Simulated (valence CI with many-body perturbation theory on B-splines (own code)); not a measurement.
## E1 transitions of Bk⁹²⁺

Method: relativistic CI+MBPT: three valence electrons over a frozen Dirac-Fock core [He], radial functions for each j: 11 s, 11 p, 10 d, 8 f, 5 g, 2 h, with the one-electron correlation potential Σ1 (screened to all orders), the two-electron term Σ2, the three-electron term Σ3, Breit, model QED; selected single and double excitations, second order for the rest, scaled by the run's own slope (own B-spline code, finite nucleus).

The last digits are not significant, and no measured levels were compared; by estimate large intervals hold to a few tenths of a per cent, small ones and those within an open d or f shell to about a per cent.

Lines 51 to 100 of 559 in falling wavelength, among levels below 2388.8 Ry, chosen from the strongest by gf and those to the six lowest levels. Wavelengths and rates use the calculated energies. Electric multipoles are in the length gauge, E1 and E2 with the static RPA response of the core. Weak lines are less certain than strong ones. Lines between different terms over intervals too small for the method are left out, as are lines whose strength nearly cancels.

Levels are named by their leading jj configuration (3d3/2^4 stands for four electrons in 3d with j = 3/2), which in mixed levels can hold well under half, so a name can repeat and another be missing. Letters in brackets count levels of one name in rising energy.

| λ vac (nm) | Upper | Lower | A (s⁻¹) | S (a.u.) with core polarisation | S without |
| --- | --- | --- | --- | --- | --- |
| 2.911 | (2p1/2^2 3d5/2) J=5/2 | (2p1/2^2 3p3/2) J=3/2 | 3.24e+11 | 2.37e-02 | 2.37e-02 |
| 2.887 | (2p1/2 2p3/2 3d5/2) J=7/2 [b] | (2p1/2 2p3/2 3p3/2) J=5/2 [b] | 2.37e+11 | 2.25e-02 | 2.25e-02 |
| 2.807 | (2s 2p3/2 3d5/2) J=5/2 [b] | (2s 2p3/2 3p3/2) J=3/2 [b] | 2.86e+11 | 1.87e-02 | 1.87e-02 |
| 2.807 | (2p1/2 2p3/2 3d5/2) J=7/2 [a] | (2p1/2 2p3/2 3p3/2) J=5/2 [a] | 3.79e+11 | 3.31e-02 | 3.31e-02 |
| 2.792 | (2s 2p1/2 3d5/2) J=7/2 | (2s 2p1/2 3p3/2) J=5/2 | 3.80e+11 | 3.27e-02 | 3.27e-02 |
| 2.790 | (2s 2p1/2 3d5/2) J=5/2 [a] | (2s 2p1/2 3p3/2) J=3/2 [a] | 4.01e+11 | 2.58e-02 | 2.58e-02 |
| 2.789 | (2s 2p3/2 3d5/2) J=7/2 [a] | (2s 2p3/2 3p3/2) J=5/2 [a] | 3.24e+11 | 2.77e-02 | 2.77e-02 |
| 2.786 | (2s 2p3/2 3d5/2) J=9/2 | (2s 2p3/2 3p3/2) J=7/2 | 4.08e+11 | 4.36e-02 | 4.36e-02 |
| 2.773 | (2s 2p3/2 3d5/2) J=7/2 [b] | (2s 2p3/2 3p3/2) J=5/2 [b] | 4.13e+11 | 3.48e-02 | 3.48e-02 |
| 2.771 | (2p1/2 2p3/2 3d5/2) J=9/2 | (2p1/2 2p3/2 3p3/2) J=7/2 | 3.36e+11 | 3.53e-02 | 3.53e-02 |
| 2.758 | (2s 2p1/2 3d5/2) J=5/2 [b] | (2s 2p1/2 3p3/2) J=3/2 [b] | 3.56e+11 | 2.21e-02 | 2.21e-02 |
| 2.744 | (2s^2 3d5/2) J=5/2 | (2s^2 3p3/2) J=3/2 | 4.47e+11 | 2.73e-02 | 2.73e-02 |
| 2.175 | (2p1/2^2 2p3/2) J=3/2 | (2s 2p1/2 2p3/2) J=5/2 | 1.41e+11 | 2.87e-03 | 2.88e-03 |
| 1.842 | (2s 2p1/2 4d3/2) J=3/2 [b] | (2s 2p1/2 4p1/2) J=1/2 [b] | 2.63e+12 | 3.25e-02 | 3.25e-02 |
| 1.833 | (2s 2p1/2 4d3/2) J=1/2 | (2s 2p1/2 4p1/2) J=1/2 [b] | 4.17e+12 | 2.53e-02 | 2.53e-02 |
| 1.824 | (2p1/2^2 4d3/2) J=3/2 | (2p1/2^2 4p1/2) J=1/2 | 3.75e+12 | 4.49e-02 | 4.49e-02 |
| 1.815 | (2s^2 4d3/2) J=3/2 | (2s^2 4p1/2) J=1/2 | 5.05e+12 | 5.96e-02 | 5.96e-02 |
| 1.813 | (2s 2p1/2 4d3/2) J=3/2 [a] | (2s 2p1/2 4p1/2) J=1/2 [a] | 4.29e+12 | 5.05e-02 | 5.05e-02 |
| 1.809 | (2s 2p1/2 4d3/2) J=5/2 | (2s 2p1/2 4p1/2) J=3/2 | 5.04e+12 | 8.85e-02 | 8.85e-02 |
| 1.790 | (2s 2p1/2 4d3/2) J=3/2 [b] | (2s 2p1/2 4p1/2) J=3/2 | 2.33e+12 | 2.65e-02 | 2.65e-02 |
| 1.783 | (2p1/2^2 4d3/2) J=3/2 | (2p1/2 2p3/2 3p3/2) J=1/2 [b] | 1.17e+12 | 1.31e-02 | 1.31e-02 |
| 1.779 | (2s 2p1/2 4p3/2) J=3/2 [b] | (2s 2p1/2 4s) J=1/2 [b] | 3.43e+12 | 3.81e-02 | 3.81e-02 |
| 1.775 | (2s 2p1/2 4p3/2) J=1/2 | (2s 2p1/2 4s) J=1/2 [b] | 5.49e+12 | 3.03e-02 | 3.03e-02 |
| 1.759 | (2p1/2^2 4p3/2) J=3/2 | (2p1/2^2 4s) J=1/2 | 6.24e+12 | 6.71e-02 | 6.71e-02 |
| 1.757 | (2s 2p1/2 4p3/2) J=3/2 [a] | (2s 2p1/2 4s) J=1/2 [a] | 6.31e+12 | 6.76e-02 | 6.76e-02 |
| 1.754 | (2s^2 4p3/2) J=3/2 | (2s^2 4s) J=1/2 | 6.44e+12 | 6.86e-02 | 6.86e-02 |
| 1.751 | (2s 2p1/2 4p3/2) J=5/2 | (2s 2p1/2 4s) J=3/2 | 6.40e+12 | 1.02e-01 | 1.02e-01 |
| 1.748 | (2s 2p1/2 4p3/2) J=3/2 [b] | (2s 2p1/2 4s) J=3/2 | 2.91e+12 | 3.07e-02 | 3.07e-02 |
| 0.7766 | (2p1/2 2p3/2 3d3/2) J=5/2 [b] | (2p1/2 2p3/2 3p1/2) J=3/2 [b] | 9.38e+12 | 1.30e-02 | 1.30e-02 |
| 0.7746 | (2s 2p1/2 3d3/2) J=3/2 [b] | (2s 2p1/2 3p1/2) J=1/2 [b] | 8.76e+12 | 8.04e-03 | 8.04e-03 |
| 0.7730 | (2p1/2 2p3/2 3d3/2) J=3/2 [b] | (2p1/2 2p3/2 3p1/2) J=3/2 [b] | 9.41e+12 | 8.58e-03 | 8.58e-03 |
| 0.7721 | (2s 2p1/2 3d3/2) J=1/2 | (2s 2p1/2 3p1/2) J=1/2 [b] | 1.23e+13 | 5.58e-03 | 5.58e-03 |
| 0.7650 | (2p1/2 2p3/2 3d3/2) J=1/2 [b] | (2p1/2 2p3/2 3p1/2) J=3/2 [b] | 1.13e+13 | 4.99e-03 | 4.99e-03 |
| 0.7566 | (2s 2p3/2 3d3/2) J=5/2 [a] | (2s 2p3/2 3p1/2) J=3/2 [a] | 7.54e+12 | 9.67e-03 | 9.67e-03 |
| 0.7553 | (2s 2p3/2 3d3/2) J=5/2 [a] | (2s 2p3/2 3p1/2) J=5/2 | 8.66e+12 | 1.11e-02 | 1.11e-02 |
| 0.7541 | (2s 2p3/2 3d3/2) J=3/2 [b] | (2s 2p3/2 3p1/2) J=3/2 [b] | 6.93e+12 | 5.87e-03 | 5.87e-03 |
| 0.7537 | (2s 2p3/2 3d3/2) J=3/2 [b] | (2s 2p3/2 3p1/2) J=1/2 | 8.86e+12 | 7.49e-03 | 7.49e-03 |
| 0.7533 | (2s 2p3/2 3d3/2) J=5/2 [b] | (2s 2p3/2 3p1/2) J=3/2 [b] | 1.63e+13 | 2.06e-02 | 2.06e-02 |
| 0.7529 | (2p1/2 2p3/2 3d3/2) J=5/2 [a] | (2p1/2 2p3/2 3p1/2) J=5/2 | 3.68e+12 | 4.65e-03 | 4.65e-03 |
| 0.7519 | (2s 2p3/2 3d3/2) J=3/2 [a] | (2s 2p3/2 3p1/2) J=3/2 [a] | 1.31e+13 | 1.10e-02 | 1.10e-02 |
| 0.7519 | (2s^2 3d3/2) J=3/2 | (2s^2 3p1/2) J=1/2 | 1.59e+13 | 1.34e-02 | 1.34e-02 |
| 0.7509 | (2p1/2^2 3d3/2) J=3/2 | (2p1/2^2 3p1/2) J=1/2 | 1.65e+13 | 1.38e-02 | 1.38e-02 |
| 0.7508 | (2s 2p3/2 3d3/2) J=7/2 | (2s 2p3/2 3p1/2) J=5/2 | 1.63e+13 | 2.72e-02 | 2.72e-02 |
| 0.7487 | (2p1/2 2p3/2 3d3/2) J=5/2 [a] | (2p1/2 2p3/2 3p1/2) J=3/2 [a] | 1.28e+13 | 1.59e-02 | 1.59e-02 |
| 0.7486 | (2p1/2 2p3/2 3p3/2) J=3/2 [a] | (2p1/2 2p3/2 3s) J=3/2 [b] | 1.17e+13 | 9.68e-03 | 9.68e-03 |
| 0.7481 | (2s 2p1/2 3d3/2) J=3/2 [a] | (2s 2p1/2 3p1/2) J=1/2 [a] | 1.58e+13 | 1.31e-02 | 1.31e-02 |
| 0.7475 | (2p1/2 2p3/2 3d3/2) J=3/2 [a] | (2p1/2 2p3/2 3p1/2) J=3/2 [a] | 6.25e+12 | 5.15e-03 | 5.15e-03 |
| 0.7470 | (2s 2p3/2 3d3/2) J=1/2 [a] | (2s 2p3/2 3p1/2) J=3/2 [a] | 1.71e+13 | 7.02e-03 | 7.02e-03 |
| 0.7463 | (2p1/2 2p3/2 3d3/2) J=7/2 | (2p1/2 2p3/2 3p1/2) J=5/2 | 1.67e+13 | 2.74e-02 | 2.74e-02 |
| 0.7462 | (2s 2p1/2 3d3/2) J=5/2 | (2s 2p1/2 3p1/2) J=3/2 | 1.65e+13 | 2.04e-02 | 2.04e-02 |

The run behind this took 1.8 min of wall time on one thread of Intel Xeon Platinum 8259CL (Skylake/Cascade Lake). The host was shared with other jobs.
